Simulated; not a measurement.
Values are calculated unless marked as measured or tabulated.
All-electron atom: Cf IV in [Rn] 5f9. Code: a radial shooting solver on a logarithmic mesh with Libxc functionals. Model: scalar-relativistic Kohn-Sham, r2SCAN, spin-unpolarised, spherical densities, finite nucleus; meta-GGA in the generalised Kohn-Sham scheme; Fermi nuclear charge, rms radius 5.84 fm (estimated from 0.836 A^(1/3) + 0.57 fm).

Normalised radial functions P(r) = r R(r), r in bohr:

```
   r/bohr * 5f (the largest magnitude, 0.979, reaches the edge; | marks zero)
   0.0022                             *
 0.003415                             *
 0.005303                             *
 0.008234                             *
  0.01268                             *
  0.01969                             *
  0.03058                             *
   0.0471                             |*
  0.07313                             |  *
   0.1136                             |       *
   0.1763                             |             *
   0.2716                             |           *
   0.4217                         *   |
   0.6547     *                       |
    1.009  *                          |
    1.566            *                |
    2.431                       *     |
    3.775                            *|
```

5f: eigenvalue -32.741 eV, 1 radial node at r = 0.385 bohr, <r> = 1.12 bohr, 90 % of the charge inside 1.78 bohr.

Time and hardware: the run behind this took 0.18 s (wall time) on one thread (processor not recorded).
